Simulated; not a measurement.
The gradient vanishes at this geometry of C3H4O.

```xyz
8

C      0.4235     0.4175    -0.2323
C      1.4941    -0.1046     0.3310
O      2.4400    -0.5744     0.8349
C     -0.9640    -0.1565    -0.0502
H      0.6011     1.2935    -0.8409
H     -1.0416    -1.1786    -0.4232
H     -1.6711     0.4511    -0.6124
H     -1.2821    -0.1479     0.9932
```
Charge 0, spin multiplicity 1.

### Question
Minimum or saddle, according to frozen-core MP2/def2-TZVP, restricted as run?

### Answer
First-order saddle, 165i cm⁻¹. Vibrational wavenumbers (cm⁻¹): 165i, 204, 455, 547, 655, 917 (the lowest ones). The lowest imaginary mode moves mainly H7, H6, H8, H5. Stepping along it and relaxing lowers the energy by 1.15 kcal/mol: the bonds are kept (that point against this one: another conformation, C–C–C–H torsions 0/120° against 61/180°), and the point group is then Cs (minimum).
